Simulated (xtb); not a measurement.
xtb input (GFN1-xTB):

```bash
xtb mol.xyz --gfn 1 --sp --chrg -1 --uhf 1
```
mol.xyz:
```
2

In    -0.00000000    -0.00000000    -1.59217154
I      0.00000000     0.00000000     1.47200765
```

End of the output:

```
         :::::::::::::::::::::::::::::::::::::::::::::::::::::
         ::                     SUMMARY                     ::
         :::::::::::::::::::::::::::::::::::::::::::::::::::::
         :: total energy              -5.648241875931 Eh    ::
         :: gradient norm              0.037758417404 Eh/a0 ::
         :: HOMO-LUMO gap              0.000000000000 eV    ::
         ::.................................................::
         :: SCC energy                -5.648943827493 Eh    ::
         :: -> electrostatic           0.037440805675 Eh    ::
         :: repulsion energy           0.001224344988 Eh    ::
         :: dispersion energy         -0.000522393426 Eh    ::
         :: halogen bond corr.         0.000000000000 Eh    ::
         :: add. restraining           0.000000000000 Eh    ::
         :: total charge              -1.000000000000 e     ::
         :::::::::::::::::::::::::::::::::::::::::::::::::::::

           -------------------------------------------------
          |                Property Printout                |
           -------------------------------------------------

    * Orbital Energies and Occupations

         #    Occupation            Energy/Eh            Energy/eV
      -------------------------------------------------------------
         1        2.0000           -0.7202394             -19.5987
         2        2.0000           -0.5822007             -15.8425
         3        2.0000           -0.2853549              -7.7649
         4        2.0000           -0.2788720              -7.5885
         5        2.0000           -0.2788720              -7.5885
         6        0.4989           -0.0946607              -2.5758 (HOMO)
         7        0.4989           -0.0946607              -2.5758 (LUMO)
         8        0.0011           -0.0882148              -2.4004
         9        0.0011           -0.0882148              -2.4004
        10                         -0.0360317              -0.9805
        11                         -0.0360317              -0.9805
        12                         -0.0356681              -0.9706
        13                          0.0408293               1.1110
Note: The following floating-point exceptions are signalling: IEEE_UNDERFLOW_FLAG IEEE_DENORMAL
normal termination of xtb
        14                          0.0879953               2.3945
        15                          0.0879953               2.3945
        16                          0.1072059               2.9172
        17                          0.1072059               2.9172
        18                          0.2524006               6.8682
      -------------------------------------------------------------
                  HL-Gap            0.0000000 Eh            0.0000 eV
             Fermi-level           -0.1407157 Eh           -3.8291 eV

  Mulliken/CM5 charges         n(s)   n(p)   n(d)
     1In   -0.92077 -0.92775   1.991  0.535  1.395
     2I    -0.07923 -0.07225   1.989  5.085  0.005

Wiberg/Mayer (AO) data.
largest (>0.10) Wiberg bond orders for each atom

 ---------------------------------------------------------------------------
     #   Z sym  total        # sym  WBO       # sym  WBO       # sym  WBO
 ---------------------------------------------------------------------------
     1  49 In   1.552 --     2 I    1.552
     2  53 I    1.552 --     1 In   1.552
 ---------------------------------------------------------------------------

Topologies differ in total number of bonds
Writing topology from bond orders to xtbtopo.mol

 dipole moment from electron density (au)
     X       Y       Z
   0.0000  -0.0000   0.8317  total (Debye):    2.114

           -------------------------------------------------
          | TOTAL ENERGY               -5.648241875931 Eh   |
          | GRADIENT NORM               0.037758417404 Eh/α |
          | HOMO-LUMO GAP               0.000000000000 eV   |
           -------------------------------------------------

------------------------------------------------------------------------
------------------------------------------------------------------------
 total:
 SCF:
```
